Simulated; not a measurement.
```yaml
crystal:
  periodic: [false, false, false]
  atoms:
    - {symbol: Zr, position_ang: [-0.886880, -0.559180, -1.342812]}
    - {symbol: Zr, position_ang: [-1.756877, -0.925947, 1.637430]}
    - {symbol: Zr, position_ang: [0.644600, 1.026424, 1.197231]}
    - {symbol: Zr, position_ang: [2.155175, 0.157938, -1.398163]}
    - {symbol: O, position_ang: [-0.079212, -0.533543, 2.449492]}
    - {symbol: O, position_ang: [0.551223, 1.192897, -1.076817]}
    - {symbol: O, position_ang: [-1.494749, 0.625884, 0.510407]}
    - {symbol: O, position_ang: [0.887727, 2.577343, 2.063791]}
    - {symbol: O, position_ang: [-1.501938, -2.006629, 0.089743]}
    - {symbol: O, position_ang: [-2.007136, -0.419257, -2.735974]}
    - {symbol: O, position_ang: [2.455414, 0.168491, 0.482736]}
    - {symbol: O, position_ang: [1.032642, -1.304422, -1.877063]}
basis:
  gaussian: {orbitals: def2-TZVPD, initial_orbitals: start.molden}
total_charge: -1
magnetization: {spin_polarized: true, initial_magnetization: 1}
hamiltonian: {xc: pbe0, dispersion: d4}
scf: {omitted_lower_state_checks: [starts]}
output: {orbitals: {seedname: orbitals}}
```

The file start.molden holds the orbitals of an earlier run on this structure, at another level or in another basis.

```sh
$ dft run in.yaml --threads 4 --pin off --events-out ev --progress --plain --max-ram 6963MiB
```

**Question.** Does this run fit into the memory that it is given?

**Answer.** No. It has 480 basis functions, and the program plans for 8 GiB where 7 GiB are given.

Cost: the PBE0-D4/def2-TZVPD single point behind this (12 atoms in its input) lasted 34 s of wall time on 4 threads of Intel Xeon at 2.5 GHz. The host was shared with other jobs. The program was a development build.
